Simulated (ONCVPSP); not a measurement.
Am: ONCV pseudisation with PW91, fully relativistic reference atom.

Am, optimised norm-conserving Vanderbilt (ONCV), made with ONCVPSP 4.0.1 (PW91, fully relativistic). Core [Xe] 4f14 5d10, reference 5f7 6s2 6p6 7s2. Waves: 6s+7s: rc 1.90 bohr, ncon 4, nbas 8, qcut 6.1 1/bohr, 2 projectors; 6p: rc 2.65 bohr, ncon 4, nbas 8, qcut 4.9 1/bohr, 2 projectors, debl 2.3 Ha; d scattering state at 0.23 Ha: rc 2.55 bohr, ncon 3, nbas 6, qcut 3.5 1/bohr, 2 projectors, debl 3.5 Ha; 5f: rc 1.45 bohr, ncon 5, nbas 10, qcut 12 1/bohr, 2 projectors, debl 0.6 Ha. Local part: polynomial inside 1.40 bohr (lpopt 3, dvloc0 2 Ha). Core correction: none.

Open shells are filled in proportion to 2j + 1.

Does this generation succeed?

No. ONCVPSP 4.0.1 stopped with "ERROR pspot: first pseudo wave function has node, program will stop": the optimised pseudo-wave of the first projector has a node, so the radial equation cannot be inverted for a potential. It happened in the s channel.

Time and hardware: the ONCVPSP run behind this lasted 0.34 s of wall time on one thread (processor not recorded).
